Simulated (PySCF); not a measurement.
The aim was a calculation of HNP (SMILES [NH+]#P), charge +1, singlet, geometry from GFN2-xTB with HF/aug-cc-pVDZ, IEF-PCM(water) run with PySCF.

PySCF was given this input:
```python
from pyscf import gto, scf, solvent

mol = gto.Mole()
mol.atom = '''
    N    -0.000000   -0.000000   -0.904238
    P     0.000000    0.000000    0.549084
    H    -0.000000   -0.000000   -1.906591
'''
mol.basis = 'aug-cc-pvdz'
mol.charge = 1
mol.spin = 0
mol.verbose = 4
mol.build()

mf = scf.RHF(mol)
mf.PCM()
mf.kernel()
```

The log (banner, timings and long lists left out):

```
PySCF version 2.14.0

[INPUT] verbose = 4
[INPUT] num. atoms = 3
[INPUT] num. electrons = 22
[INPUT] charge = 1
[INPUT] spin (= nelec alpha-beta = 2S) = 0
[INPUT] symmetry False subgroup None
[INPUT] Mole.unit = angstrom
[INPUT] Symbol           X                Y                Z      unit          X                Y                Z       unit  Magmom
[INPUT]  1 N      0.000000000000   0.000000000000  -0.904238000000 AA    0.000000000000   0.000000000000  -1.708762171424 Bohr   0.0
[INPUT]  2 P      0.000000000000   0.000000000000   0.549084000000 AA    0.000000000000   0.000000000000   1.037618379381 Bohr   0.0
[INPUT]  3 H      0.000000000000   0.000000000000  -1.906591000000 AA    0.000000000000   0.000000000000  -3.602934821561 Bohr   0.0

nuclear repulsion = 45.1600560228021
number of shells = 21
number of NR pGTOs = 96
number of NR cGTOs = 59
basis = aug-cc-pvdz
ecp = {}

******** <class 'pyscf.scf.hf.RHF'> ********
method = RHF
initial guess = minao
damping factor = 0
level_shift factor = 0
DIIS = <class 'pyscf.scf.diis.CDIIS'>
diis_start_cycle = 1
diis_space = 8
diis_damp = 0
SCF conv_tol = 1e-09
SCF conv_tol_grad = None
SCF max_cycles = 50
direct_scf = True
direct_scf_tol = 1e-13
Set gradient conv threshold to 3.16228e-05
Initial guess from minao.
init E= -395.901936413005
  HOMO = -0.407413387995079  LUMO = -0.0523536792144321  gap/eV = 9.66167
cycle= 1 E= -395.430450269836  delta_E= 0.471  |g|=  0.3  |ddm|= 1.69
  HOMO = -0.810648633325356  LUMO = -0.2639211273198  gap/eV = 14.87721
cycle= 2 E= -395.466844959613  delta_E= -0.0364  |g|= 0.0885  |ddm|= 0.447
  HOMO = -0.75485309291722  LUMO = -0.219746675071811  gap/eV = 14.56099
cycle= 3 E= -395.468575673691  delta_E= -0.00173  |g|= 0.0403  |ddm|= 0.105
  HOMO = -0.761720198144433  LUMO = -0.21739536591005  gap/eV = 14.81183
cycle= 4 E= -395.468986549921  delta_E= -0.000411  |g|= 0.0184  |ddm|= 0.0385
  HOMO = -0.759681972673339  LUMO = -0.217564937624421  gap/eV = 14.75176
cycle= 5 E= -395.469073045548  delta_E= -8.65e-05  |g|= 0.0018  |ddm|= 0.0184
  HOMO = -0.759800176849107  LUMO = -0.217487439122585  gap/eV = 14.75708
cycle= 6 E= -395.469075427706  delta_E= -2.38e-06  |g|= 0.000462  |ddm|= 0.00473
  HOMO = -0.759854718247418  LUMO = -0.217502404515767  gap/eV = 14.75816
cycle= 7 E= -395.469075559929  delta_E= -1.32e-07  |g|= 0.000161  |ddm|= 0.00108
  HOMO = -0.75984409208304  LUMO = -0.217501831308734  gap/eV = 14.75788
cycle= 8 E= -395.46907557199  delta_E= -1.21e-08  |g|= 2.26e-05  |ddm|= 0.00033
  HOMO = -0.759842787427045  LUMO = -0.217502256619201  gap/eV = 14.75784
cycle= 9 E= -395.469075572197  delta_E= -2.07e-10  |g|= 1.5e-06  |ddm|= 4.91e-05
  HOMO = -0.759842634554032  LUMO = -0.217502118386635  gap/eV = 14.75784
Extra cycle  E= -395.469075572199  delta_E= -1.71e-12  |g|= 4.67e-07  |ddm|= 3.49e-06
converged SCF energy = -395.469075572199
```

**Question.** Find the mistake and give the fix.

**Answer.** mf.PCM() returns a new object, which wasn't kept. The run ends without an error, but with the wrong result: -395.46908 Eh against -395.58239 Eh for the correct input (71.1 kcal/mol). Mend: mf = mf.PCM().
```diff
 mf = scf.RHF(mol)
-mf.PCM()
+mf = mf.PCM()
+mf.with_solvent.method = 'IEF-PCM'
+mf.with_solvent.eps = 78.3553
 mf.kernel()
```
